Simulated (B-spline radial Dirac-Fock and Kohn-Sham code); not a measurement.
**Ionisation of each subshell: Bh⁶⁴⁺**

System: the Bh⁶⁴⁺ ion in the configuration [Kr] 4d7 (predicted ground configuration); nuclear rms radius 5.9733 fm (A = 270).

Level of theory: Dirac-Fock (average of configuration) total-energy differences with a finite nucleus, the Breit interaction including its frequency dependence, and self-energy and vacuum-polarisation corrections; a radial B-spline solver. The model has no electron correlation. Energies are counted from the vacuum level. Subshells whose hole state is unreliable or did not converge are left out.

All terms are in eV, carry their sign (relaxation lowers the binding energy) and add up to the binding energy; ⟨r⟩ is the mean radius of the orbital in the initial state.

```
  subshell  −ε (Koopmans)  relaxation    Gaunt  retardation      QED  binding energy  ⟨r⟩ (bohr)
    K (1s)       174014.2      -82.21  -920.59        89.89  -445.11        172656.2       0.011
   L1 (2s)        37813.6      -33.83  -125.90        10.78   -82.15         37582.6       0.044
L2 (2p1/2)        36786.3      -40.90  -206.08        16.30   -14.09         36541.6       0.035
L3 (2p3/2)        28383.5      -31.14  -118.46        30.63   -12.15         28252.4       0.047
   M1 (3s)        12760.0       -9.68   -29.00         2.78   -19.29         12704.8       0.115
M2 (3p1/2)        12291.2      -11.14   -45.18         2.89    -3.92         12233.8       0.106
M3 (3p3/2)        10217.5       -8.12   -26.03         6.94    -3.72         10186.6       0.128
M5 (3d5/2)         9142.1       -9.79   -14.26         2.13     0.20          9120.3       0.115
   N1 (4s)         5846.2       -1.66    -9.67         1.07    -6.25          5829.7       0.234
N2 (4p1/2)         5623.4       -1.88   -14.50         1.05    -1.22          5606.8       0.229
N3 (4p3/2)         4937.7       -1.35    -8.34         2.43    -1.25          4929.2       0.260
 N4,5 (4d)         4540.1       -1.48    -5.12         0.86     0.13               ?       0.256
```

Q: Which binding energy belongs in the row of N4,5 (4d)?

A: 4534.5 eV, the sum of the terms in that row (to rounding).

For the deepest level, K (1s), the Breit terms make up -0.481 % of the binding energy, QED -0.258 % and orbital relaxation -0.048 %.

Going to the tabulated ground configuration of the next ion removes an electron from N4,5 (4d), computed at 4534.5 eV. NIST lists 4486 ± 24 eV as the ionisation energy of this species (theoretical), -48.46 eV from the computed value. Where a p, d or f shell is open in either ion the computed value averages over both j values and all terms, while the table refers to the lowest levels; that difference holds spin-orbit splitting (largest in heavy or highly charged ions), term energies where several electrons share open shells, and correlation, and it can reach 10 % or more.
